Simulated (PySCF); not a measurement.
Species: C4H5FGeO.
InChI=1S/C4H5FGeO/c1-2-6-4(5)3-7-6/h2-3,6H,1H2/t6-/m1/s1

Torsions of this conformer, `[CH2:1]=[CH:2][Ge@H:3]1[O:4][CH:5]=[C:6]1[F:7]`: C1–C2–Ge3–O4 -80°.

The closed-shell ground state was solved at several levels (PySCF, density fitting, gas phase). The structure is a single GFN2-xTB conformer in the gas phase; no vibrational or solvent corrections. Relativistic effects, spin–orbit coupling among them, are left out although an element past zinc is present.

| level | basis functions | total energy (Eh) | HOMO (eV) | LUMO (eV) | gap (eV) | dipole (D) |
| --- | --- | --- | --- | --- | --- | --- |
| PBE0/pcSseg-1 | 168 | -2406.5426 | -6.19 | -1.50 | 4.69 | 2.49 |
| CAM-B3LYP/def2-SVPD | 204 | -2406.9140 | -7.65 | -0.54 | 7.11 | 2.59 |

Q: Estimate the row for B3LYP/pcJ-1 (pcSseg-1 on Ge), a basis of 253 functions; the other rows only guide the guess.

A: Total energy -2407.2611 Eh, HOMO -5.95 eV, LUMO -1.69 eV, gap 4.26 eV, dipole 2.48 D.

Q: Over all these levels, which gives the widest orbital gap and which the narrowest?

A: CAM-B3LYP/def2-SVPD (range-separated hybrid) has the widest, 7.11 eV, and B3LYP/pcJ-1 (pcSseg-1 on Ge) (global hybrid, 20 % exact exchange) the narrowest, 4.26 eV. Functional and basis both differ between the two, so the spread mixes both effects.

Q: How far do the dipole and the HOMO energy spread over the levels?

A: The dipole runs from 2.48 to 2.59 D (mean 2.52 D) and the HOMO from -7.65 to -5.95 eV.

Timing: 3 timed runs behind this (inputs of 12 atoms) took 20 to 48 s of wall time each, on one thread of Arm Neoverse V2. For example: PBE0/pcSseg-1 NMR shielding, 20 s; TDDFT CAM-B3LYP/def2-SVPD, 34 s. Each time covers all that its run computed. The hosts were shared, so the times are rough.
